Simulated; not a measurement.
Species: Yb4+. Configuration: [Kr] 4d10 4f12 5s2 5p5 6p1 (not the ground configuration).

All-electron calculation, scalar-relativistic Kohn-Sham, r2SCAN, spin-polarised, spherical densities, finite nucleus; open shells are filled with parallel spins first (spin-orbit coupling, left out, can overturn this in heavy ions); meta-GGA in the generalised Kohn-Sham scheme; Fermi nuclear charge, rms radius 5.3108 fm. Program: a radial shooting solver on a logarithmic mesh with Libxc functionals.

Energy parts (eV):
total: -382442.48
kinetic: 416716.76
electron-nucleus: -937259.56
Hartree: 146016.62
exchange-correlation: -7916.31

Orbitals (lengths in bohr, moments of r in powers of bohr; <r^-3> diverges for s and p1/2; r(max) is where P^2 peaks):
1s up: occ. 1; eigenvalue (eV) -61376.67; r(max) 0.01237
1s down: occ. 1; eigenvalue (eV) -61376.50; r(max) 0.01237
2s up: occ. 1; eigenvalue (eV) -10476.69; r(max) 0.07055
2s down: occ. 1; eigenvalue (eV) -10476.65; r(max) 0.07055
2p up: occ. 3; eigenvalue (eV) -9238.353; <r^-3> 15980; r(max) 0.05756
2p down: occ. 3; eigenvalue (eV) -9238.233; <r^-3> 15980; r(max) 0.05756
3s up: occ. 1; eigenvalue (eV) -2422.251; r(max) 0.1992
3s down: occ. 1; eigenvalue (eV) -2420.900; r(max) 0.1992
3p up: occ. 3; eigenvalue (eV) -2047.119; <r^-3> 3494; r(max) 0.1964
3p down: occ. 3; eigenvalue (eV) -2045.738; <r^-3> 3497; r(max) 0.1964
3d up: occ. 5; eigenvalue (eV) -1589.622; <r^-3> 457.3; r(max) 0.1605
3d down: occ. 5; eigenvalue (eV) -1588.535; <r^-3> 457.7; r(max) 0.1605
4s up: occ. 1; eigenvalue (eV) -534.8006; r(max) 0.4550
4s down: occ. 1; eigenvalue (eV) -532.0207; r(max) 0.4550
4p up: occ. 3; eigenvalue (eV) -410.8044; <r^-3> 792.3; r(max) 0.4758
4p down: occ. 3; eigenvalue (eV) -408.0677; <r^-3> 790.9; r(max) 0.4759
4d up: occ. 5; eigenvalue (eV) -246.7703; <r^-3> 88.14; r(max) 0.4902
4d down: occ. 5; eigenvalue (eV) -244.0077; <r^-3> 88.02; r(max) 0.4903
4f up: occ. 7; eigenvalue (eV) -66.3824; <r^-3> 13.84; r(max) 0.4774
4f down: occ. 5; eigenvalue (eV) -63.5630; <r^-3> 13.80; r(max) 0.4779
5s up: occ. 1; eigenvalue (eV) -113.3836; r(max) 1.046
5s down: occ. 1; eigenvalue (eV) -110.6551; r(max) 1.049
5p up: occ. 3; eigenvalue (eV) -81.9691; <r^-3> 120.2; r(max) 1.173
5p down: occ. 2; eigenvalue (eV) -79.6524; <r^-3> 117.2; r(max) 1.180
6p up: occ. 1; eigenvalue (eV) -30.1039; <r^-3> 22.30; r(max) 2.866

The highest occupied level is 6p up at -30.104 eV. The spin density at the nucleus is 4.195 e/bohr^3 (1s -1.625, 2s 0.253, 3s -9.011, 4s 5.621, 5s 8.957).

Run time: the run behind this needed 0.26 s of wall time on one thread (processor not recorded).
